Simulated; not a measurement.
Someone meant to run the program with PBE/def2-SVP on C2H6Si, singlet, at a GFN2-xTB geometry.

Input for the program:
Input:
```yaml
crystal:
  periodic: [false, false, false]
  atoms:
    - {symbol: Si, position_ang: [-0.25781853, 0.11561357, 0.69927516]}
    - {symbol: C, position_ang: [0.74714689, 1.26727629, -0.47256628]}
    - {symbol: H, position_ang: [0.92573921, 2.24312512, -0.02482989]}
    - {symbol: H, position_ang: [0.22513318, 1.43369211, -1.41547096]}
    - {symbol: H, position_ang: [1.72091760, 0.83786826, -0.71036843]}
    - {symbol: C, position_ang: [-0.40578857, -1.42035160, -0.45329187]}
    - {symbol: H, position_ang: [0.57448304, -1.79226401, -0.75330936]}
    - {symbol: H, position_ang: [-0.95623279, -1.18077588, -1.36366825]}
    - {symbol: H, position_ang: [-0.92873070, -2.24178365, 0.03294363]}
basis:
  gaussian:
    orbitals: def2-SVP
hamiltonian:
  xc: pbe
total_charge: 1
```

Output, abridged:

```
Functional definition: PBE
860 factors; their error is unknown
mean field evaluation 1: about -10004.3692 eV, gradient 9.4e1 eV
mean field evaluation 2: about -9919.8041 eV, gradient 1.5e2 eV
mean field evaluation 4: about -10028.2417 eV, gradient 1.1e1 eV
mean field evaluation 8: about -10028.7329 eV, gradient 1.2e-1 eV
mean field evaluation 16: about -10028.6817 eV, gradient 8.0e-5 eV
mean field evaluation 32: about -10003.5231 eV, gradient 4.8e1 eV
mean field -10028.68165242 eV, -368.5472530419 hartree, gradient 7.9e-5 eV, S^2 0.750000; 0 other end points of the search recorded, 0 dependent functions left out
reference -10028.68168588 eV, -368.5472542716 hartree; 16, 15 occupied and 60, 61 virtual orbitals, 860 factors
Total energy: -10028.68168588 eV, -368.5472542716 hartree
```

Problem. What went wrong, and how is it mended?

Solution. The charge was typed as 1. The run ends without an error, but with the wrong result: -368.54725 Eh against -368.84143 Eh for the correct input (184.6 kcal/mol). Signs: <S^2> 0.75 in place of 0.00. Mend: total_charge 0.
```diff
   xc: pbe
-total_charge: 1
```
